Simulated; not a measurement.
Reactions of C₁₀H₁₉N, SMILES `CCCCCCCCCC#N`.

Calculated with an electronic-structure code (gas phase, PBE0-D4/def2-TZVP geometries, no zero-point term in ΔE). CCSD(T)/CBS adds triple-zeta CCSD(T) − MP2 to the extrapolated MP2 energy (def2 sets, frozen cores). This one scheme is used for every species. Elements past krypton have def2 core potentials. For Br, In outer-core shells are correlated without core-valence functions, which leaves a few kJ/mol of doubt a bond. Scalar relativity is left out up to krypton. Each species was taken in one conformer, which may not be the lowest.

(1) Order these by ΔE at CCSD(T)/CBS, lowest first. (Best estimate.)
A. `CCCCCCCCCC#N` + H₂ → `CCCCCCCCC` + `C#N`
B. `CCCCCCCCCC#N` + `[OH][InH][F]` → `N#C[O][InH][F]` + `CCCCCCCCC`
C. `CCCCCCCCCC#N` + HBr → `N#CCBr` + `CCCCCCCC`
D. `CCCCCCCCCC#N` + `OBO` → `N#COBO` + `CCCCCCCCC`
E. `CCCCCCCCCC#N` + H₂ → `CCCCCCCC` + `CC#N`
F. `CCCCCCCCCC#N` + `[SiH2]` → `CC[SiH]` + `CCCCCCCC#N`
G. `CCCCCCCCCC#N` + HBr → `CCCCCCCBr` + `CCC#N`

Largest T1 diagnostic: 0.017, for `N#C[O][InH][F]`.

Results:

(1) E (-0.78 eV), F (-0.50 eV), A (-0.32 eV), G (-0.11 eV), C (+0.27 eV), B (+0.46 eV), D (+0.96 eV).

Wall times of runs on species here: PBE0-D4/def2-TZVP vibrational analysis (10 runs), 0.15 s to 2.2 min each. They ran on 2 to 4 threads of various AMD EPYC, Arm Neoverse and Intel Xeon processors (where recorded). Some shared hosts; development build.
